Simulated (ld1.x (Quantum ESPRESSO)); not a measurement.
## PBE RRKJ dataset for Cm, non-relativistic all-electron reference.

* Element: curium (Cm)
* Generator: ld1.x (Quantum ESPRESSO) 7.5
* Type: norm-conserving RRKJ (Kleinman–Bylander form)
* Functional: PBE
* Relativity: non-relativistic
* Frozen core: [Rn]
* Valence charge: 10
* Reference configuration: 5f7 6d1 7s1 7p1
* Partial waves: 7p (bound): rc 4.20 bohr; 6d (bound): rc 2.20 bohr; 5f (bound): rc 1.50 bohr; 7s (bound): rc 4.00 bohr
* Local potential: the s channel
* Core correction: a·sin(br)/r model core inside 1.55 bohr
* rho0: 0.005

- Cutoffs needed: 100 Ry and 140 Ry (the cutoffs (Ry, on a coarse ladder) from which the occupation-weighted sum of valence levels, in a spherical-Bessel basis at the reference potential, stays within 10 and 1 mRy of its value at 400 Ry)
- Ghost test: no extra level below or beside the all-electron valence levels (p, d, f, s tested) (spherical-Bessel basis up to 400 Ry, 20 bohr box)
- Largest excitation error: -880 meV (all-electron minus pseudo) for 5f6 6d2 7s1 7p0, out of 7 test configurations

Timing: the run behind this needed 2.6 s on one thread (processor not recorded).
